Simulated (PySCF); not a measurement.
# Ionisation of 4-fluorobenzonitrile

System: 4-fluorobenzonitrile, `N#Cc1ccc(F)cc1` (C7H4FN). Coordinates in Å; atoms count from 1 in this order:
```
N     3.6038   -0.5189   -0.4754
C     2.4662   -0.3529   -0.3257
C     1.0616   -0.1515   -0.1411
C     0.2025   -1.2552   -0.0227
C    -1.1608   -1.0624    0.1565
C    -1.6555    0.2364    0.2154
F    -2.9570    0.4226    0.3869
C    -0.8239    1.3460    0.1006
C     0.5390    1.1496   -0.0784
H     0.6121   -2.2654   -0.0724
H    -1.8501   -1.9027    0.2512
H    -1.2558    2.3466    0.1534
H     1.2095    2.0055   -0.1705
```

Energies: ωB97X-D3(BJ)/ma-def2-TZVP (PySCF, density fitting, integration grid level 2) on PBE0-D3(BJ)/def2-SVP structures. Zero-point and thermal terms (298.15 K, 1 bar) come from unscaled PBE0-D3(BJ)/def2-SVP harmonic frequencies, with soft modes damped to free rotors in the entropy.

Frontier levels of the parent: HOMO -9.90 eV, LUMO 0.32 eV.

Oxidation to the radical cation:
```
Vertical ionisation energy (electronic)              : 9.72 eV
Adiabatic ionisation energy (with zero-point energy) : 9.54 eV
Adiabatic, electronic part                           : 9.57 eV
Vertical gap at the product's structure              : 9.34 eV
Inner reorganisation energy (four-point)             : 380 meV
Relaxation of product / of parent                    : 146 / 233 meV
⟨S²⟩ of the product                                  : 0.790
Largest spin populations                             : C3 0.39, N1 0.31, C6 0.27, C2 -0.14
Largest changes of atomic charge                     : N1 0.19, C3 0.15, C6 0.14, F7 0.12
Distances that move most (Å)                         : C6–F7 1.326 → 1.284; C3–C4 1.404 → 1.435; C3–C9 1.404 → 1.435; C5–C6 1.391 → 1.422
Potential in acetonitrile                            : 7.25 V absolute, 2.71 V against Fc+/Fc computed at 4.54 V (solvation -29 → -248 kJ/mol)
```

Solvents are IEF-PCM continua (electrostatics only, gas-phase structures); absolute potentials refer to an electron at rest in vacuum. Fc+/Fc in acetonitrile, 4.54 V, is ωB97X-D3(BJ)/ma-def2-TZVP on PBE0-D3(BJ)/def2-SVP structures with GFN2-xTB thermal terms. Benchmark calculations put it near 5.0 V in acetonitrile and DMSO, so it is about 0.5 V low, and the value against it can read up to that much too high.

Measured values (NIST Chemistry WebBook, evaluated or the median of agreeing entries): vertical ionisation energy 9.74 eV (computed 9.72, difference -0.02).

Structures, frequencies and single points took 26 min of wall time on 1 thread of AMD EPYC 7R43 64-Core (shared host), launched as `OMP_NUM_THREADS=1 python redox_run.py task.json out`.
